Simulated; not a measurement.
Species: Ru. Configuration: [Kr] 4d5.5 5s1 5p1.5 (fractional occupations, a model configuration). Method: scalar-relativistic Kohn-Sham, PBEsol, spin-unpolarised, spherical densities, finite nucleus; Fermi nuclear charge, rms radius 4.4809 fm; computed with a radial shooting solver on a logarithmic mesh with Libxc functionals.

X-ray form factor f0, the Fourier transform of the density (f0(0) = 44):

| sin(theta)/lambda (1/angstrom) | f0 (electrons) |
|---|---|
| 0.05 | 42.830 |
| 0.1 | 40.251 |
| 0.15 | 37.435 |
| 0.2 | 34.742 |
| 0.25 | 32.215 |
| 0.3 | 29.877 |
| 0.4 | 25.872 |
| 0.5 | 22.784 |
| 0.6 | 20.426 |
| 0.8 | 16.883 |
| 1 | 13.939 |
| 1.25 | 10.814 |
| 1.5 | 8.514 |
| 2 | 6.095 |

The calculation behind this took 0.08 s (wall time) on one thread (processor not recorded).
